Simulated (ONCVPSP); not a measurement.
## Scattering properties, ONCV potential for Ge (Z = 32)

- Element: Ge (Z = 32)
- Generator: ONCVPSP 4.0.1
- Type: optimised norm-conserving Vanderbilt (ONCV)
- Functional: PW91
- Relativity: scalar-relativistic
- Frozen core: [Ar] 3d10
- Valence charge: 4
- Reference configuration: 4s2 4p2
- Partial waves: 4s: rc 1.95 bohr, ncon 3, nbas 7, qcut 4 1/bohr, 1 projector; 4p: rc 2.00 bohr, ncon 5, nbas 8, qcut 4.6 1/bohr, 2 projectors, debl 3.3 Ha; d scattering state at 0.23 Ha: rc 2.15 bohr, ncon 3, nbas 6, qcut 5.1 1/bohr, 1 projector
- Local potential: polynomial inside 1.30 bohr (lpopt 5, dvloc0 4 Ha)
- Core correction: none

The phase is arctan(r·R′/R) of the radial function R(r), unwrapped; energies in Ha, scanned from -2 to 5 Ha. A pole is an energy at which the radial function vanishes at the test radius. The pseudo phase is shifted by a multiple of π to meet the all-electron one at the reference energy, and phase errors are pseudo minus all-electron; the curves can meet again beyond the range given. Levels narrower than the energy grid can be missing from the lists of poles.

Question: For each channel, where are the poles, and over which energies does the pseudopotential scatter like the atom?

Answer:

```
channel  radius (bohr)  reference energy (Ha)  poles, all-electron  poles, pseudo  unbroken range about the reference energy with phases within 0.05 rad  phase error 1 Ha above the reference energy (rad)
      s           1.98                  -0.43                 1.07     0.82, 2.52                                                              below 0.9                                             -0.024
      p           2.03                  -0.14                 1.69           1.68                                                              below 4.1                                             -0.001
      d           2.18                   0.23          -1.05, 2.47           1.92                                                            -0.6 to 0.6                                             -0.078
```

Phases in the s channel:

```
E (Ha)  all-electron  pseudo
 -1.98         1.062   1.053
 -1.62         0.902   0.890
 -1.26         0.574   0.557
 -0.90        -0.114  -0.127
 -0.54        -0.836  -0.837
 -0.18        -1.193  -1.195
  0.18        -1.368  -1.377
  0.54        -1.471  -1.493
  0.90        -1.542  -1.595
  1.26        -1.599  -1.760
  1.62        -1.651  -3.524
  1.98        -1.706  -4.553
  2.34        -1.769  -4.677
  2.70        -1.857  -4.743
  3.06        -2.000  -4.797
  3.42        -2.291  -4.854
  3.78        -2.983  -4.926
  4.14        -3.824  -5.038
  4.50        -4.211  -5.262
  4.86        -4.383  -5.871
```

Time and hardware: the ONCVPSP run behind this needed 2.6 s (wall time) on one thread (processor not recorded).
